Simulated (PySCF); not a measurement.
Cl3Sc, triplet, at a GFN2-xTB geometry (such geometries of metal compounds can be far from the true shape) (the triplet is an excited state: the ground state of ScCl₃, with Sc(III) in d⁰, is a closed-shell singlet).

PySCF was given this input:
```python
from pyscf import gto, scf, dft

mol = gto.Mole()
mol.atom = '''
    Sc   -0.305521   -0.023381    0.213407
    Cl    1.773216   -0.126430   -0.815400
    Cl   -0.592849   -1.150558    2.198355
    Cl   -0.802959    1.305872   -1.646575
'''
mol.basis = '3-21g'
mol.charge = 0
mol.spin = 2
mol.verbose = 4
mol.symmetry = True
mol.build()

mf = dft.UKS(mol)
mf.xc = 'pbe'
mf.kernel()
mf.analyze()
```

**Question.** What does this run give for the total energy, number of basis functions, HOMO energy, nuclear repulsion energy, dipole moment?

**Answer.** 
```json
{
  "total_energy": "-2130.2424 Eh",
  "number_of_basis_functions": "66",
  "HOMO energy": "-4.10 eV",
  "nuclear_repulsion_energy": "366.2096 Eh",
  "dipole_moment": "1.21 D"
}
```

These values belong to the state on which the SCF converged, which isn't shown to be the lowest.
